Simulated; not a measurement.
Reactions of `CS[SiH](O)F`.

Isolated molecules relaxed with PBE0-D4/def2-TZVP; ΔE leaves out vibrations. CCSD(T)/CBS is the MP2 limit (def2-TZVPP, def2-QZVPP) plus CCSD(T) − MP2 in def2-TZVPP, frozen cores. This one scheme is used for every species. DFT in def2-TZVPP. def2 core potentials past Kr. For Sb, Te outer-core shells are correlated without core-valence functions, which leaves a few kJ/mol of doubt a bond. Each species was taken in one conformer, which may not be the lowest.

```csv
reaction,CCSD(T)/CBS(def2) (eV)
`CS[SiH](O)F` + `NC(O)(O)F` → `CS[SiH](O)O` + `NC(O)(F)F`,?
`CS[SiH](O)F` + CH₃OH → `CO[SiH](F)SC` + H₂O,?
`CS[SiH](O)F` + `N[SiH2]F` → `O[SiH](F)N[SiH2]F` + CH₃SH,-0.13
`CS[SiH](O)F` + `CN([SiH2]O)[SiH2]O` → `CN([SiH2]O)[SiH](O)F` + `CS[SiH2]O`,?
`CS[SiH](O)F` → `CO[SiH](F)S`,0.49
`CS[SiH](O)F` + H₂Te → `O[SiH](F)[TeH]` + CH₃SH,0.09
`CS[SiH](O)F` + NH₃ → `CS[SiH](N)O` + H–F,0.90
`CS[SiH](O)F` + `C[SiH](O)O` → `C[Si@H](O)O[Si@@H](O)F` + CH₃SH,-0.82
`CS[SiH](O)F` + H₂S → `CS[SiH](O)S` + H–F,0.87
`CS[SiH](O)F` + `C[CH2][SbH][SH]` → `CS[SiH](F)S` + `C[CH2][SbH][OH]`,1.00
```

(1) Fill in the missing values. (An estimate is asked.)

Largest T1 diagnostic: 0.013, for `C[CH2][SbH][OH]`.

## Answers

(1) Computed: `CS[SiH](O)F` + `NC(O)(O)F` → `CS[SiH](O)O` + `NC(O)(F)F`: +0.51 eV; `CS[SiH](O)F` + CH₃OH → `CO[SiH](F)SC` + H₂O: -0.05 eV; `CS[SiH](O)F` + `CN([SiH2]O)[SiH2]O` → `CN([SiH2]O)[SiH](O)F` + `CS[SiH2]O`: -0.14 eV.

Wall times of runs on species here (2 to 15 atoms): PBE0-D4/def2-TZVPP single point (26 runs), 0.15 to 10 s each on 2 to 4 threads, plus one NVIDIA H100 GPU for 5 of the runs; PBE0-D4/def2-TZVP vibrational analysis (15 runs), 0.8 s to 3 min each on 2 to 4 threads. They ran on various AMD EPYC, Arm Neoverse and Intel Xeon processors (where recorded). Some hosts and some GPUs were shared, so the times are rough. The program was a development build.
